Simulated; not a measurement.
All-electron atom: the astatine ion At3+ in [Hg] 6p2. Calculated with a radial shooting solver on a logarithmic mesh with Libxc functionals: scalar-relativistic Kohn-Sham, exchange-only B88, spin-polarised, spherical densities, point nucleus; open shells are filled with parallel spins first (spin-orbit coupling, left out, can overturn this in heavy ions).

Normalised radial functions P(r) = r R(r), r in bohr:

r           6s up  6s down
0.003053   0.0856   0.0876
0.004138   0.0959   0.0981
0.005564   0.1014   0.1038
0.00748    0.0987   0.1010
0.01014    0.0819   0.0838
0.01363    0.0469   0.0479
0.01832   -0.0085  -0.0086
0.02483   -0.0791  -0.0809
0.03339   -0.1389  -0.1421
0.04489   -0.1514  -0.1549
0.06084   -0.0762  -0.0779
0.0818     0.0753   0.0770
0.11       0.2073   0.2121
0.149      0.1643   0.1681
0.2004    -0.0861  -0.0882
0.2694    -0.3028  -0.3098
0.3651    -0.1576  -0.1608
0.4909     0.2675   0.2742
0.66       0.4603   0.4700
0.8945     0.0768   0.0750
1.203     -0.5490  -0.5643
1.617     -0.8727  -0.8816
2.191     -0.7143  -0.7035
2.946     -0.3492  -0.3391
3.961     -0.0967  -0.0952
5.368     -0.0125  -0.0128
7.217     -0.0007  -0.0007

6s up: eigenvalue -46.986 eV, 5 radial nodes at r = 0.0176, 0.0714, 0.184, 0.410, 0.928 bohr, <r> = 1.86 bohr, 90 % of the charge inside 2.65 bohr. 6s down: eigenvalue -45.122 eV, 5 radial nodes at r = 0.0176, 0.0714, 0.184, 0.410, 0.926 bohr, <r> = 1.84 bohr, 90 % of the charge inside 2.63 bohr.

Time and hardware: the calculation behind this took 0.42 s of wall time on one thread (processor not recorded).
